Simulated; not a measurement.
## One arrangement of a pair

The pair of C3H9N (SMILES CN(C)C, atoms 1–13) and CS2 (SMILES S=C=S, atoms 14–16), both closed shells, in one local arrangement (a lower one may exist), relaxed at PBE0-D4/def2-TZVP:

C1  (-0.992, -0.966, -0.971)
N2  (-0.074, 0.038, -0.491)
C3  (-0.596, 1.370, -0.679)
C4  (1.234, -0.109, -1.080)
H5  (-0.597, -1.962, -0.759)
H6  (-1.953, -0.866, -0.462)
H7  (-1.172, -0.895, -2.060)
H8  (-1.558, 1.468, -0.171)
H9  (-0.745, 1.625, -1.745)
H10  (0.091, 2.103, -0.250)
H11  (1.627, -1.106, -0.868)
H12  (1.920, 0.624, -0.650)
H13  (1.228, 0.030, -2.177)
S14  (0.744, -0.593, 5.650)
C15  (0.529, -0.452, 4.120)
S16  (0.314, -0.309, 2.592)
(Å)

Program: an electronic-structure code. Basis: def2-TZVPPD, with def2-QZVPPD for the basis limit. Cores are frozen in the correlated methods. B3LYP uses VWN-RPA correlation. Extrapolation: Hartree–Fock as exp(−7.88 √X), correlation as X^−2.97. Interaction energies count from these two fragments, frozen as in the pair, with the counterpoise correction; negative means bound.

(1) What is the interaction energy by CCSD(T) at an estimated basis limit (MP2 extrapolated from triple and quadruple zeta, plus CCSD(T) − MP2 in triple zeta)? (To be estimated.)

(2) Which atoms make the shortest contact between the fragments?

T1 diagnostic: at most 0.021.

Results:

(1) By the calculation: -11.5 kJ/mol. Hartree–Fock alone gives 0.8 kJ/mol at the basis limit, so without correlation the pair would not bind at this distance. It counts from the two fragments frozen as in the pair.

The same quantity by other methods in triple zeta, and each one's difference from that estimate:
```json
{"method": "PBE-D4", "E_int (kJ/mol)": "-12.1", "difference": "-0.6"}
{"method": "revPBE-D4", "E_int (kJ/mol)": "-10.0", "difference": "1.5"}
{"method": "BLYP-D4", "E_int (kJ/mol)": "-11.1", "difference": "0.4"}
{"method": "r2SCAN-D4", "E_int (kJ/mol)": "-10.3", "difference": "1.2"}
{"method": "B97M-V", "E_int (kJ/mol)": "-9.9", "difference": "1.5"}
{"method": "PBE0-D4", "E_int (kJ/mol)": "-11.6", "difference": "-0.1"}
{"method": "B3LYP-D4", "E_int (kJ/mol)": "-11.6", "difference": "-0.1"}
{"method": "HSE06-D4", "E_int (kJ/mol)": "-11.5", "difference": "0.0"}
{"method": "wB97X-V", "E_int (kJ/mol)": "-10.3", "difference": "1.2"}
{"method": "wB97M-V", "E_int (kJ/mol)": "-10.9", "difference": "0.6"}
{"method": "B2PLYP", "E_int (kJ/mol)": "-6.1", "difference": "5.4"}
{"method": "HF", "E_int (kJ/mol)": "0.9", "difference": "12.4"}
{"method": "MP2", "E_int (kJ/mol)": "-12.5", "difference": "-1.0"}
{"method": "CCSD", "E_int (kJ/mol)": "-8.2", "difference": "3.3"}
{"method": "CCSD(T)", "E_int (kJ/mol)": "-10.2", "difference": "1.3"}
```
Differences are method less estimate.

(2) N2 and S16, 3.13 Å apart.

Basis-set superposition shift (counterpoise-corrected less uncorrected): CCSD(T) 3.2; MP2 3.2; HF 0.3; PBE0-D4 0.4; wB97M-V 0.5 kJ/mol.

For scale, one of the runs: CCSD(T)/def2-TZVPPD, 440 basis functions, launched by `dft run in.yaml --threads 2 --pin off --events-out ev --progress --plain --max-ram 22528MiB --backend cuda --devices 0, --max-vram 18GiB`. Time: 39 s of wall clock on 2 CPU threads of an AMD EPYC 7R13 and a share of one NVIDIA H100; the host was shared. Peak host memory: 2.2 GiB.
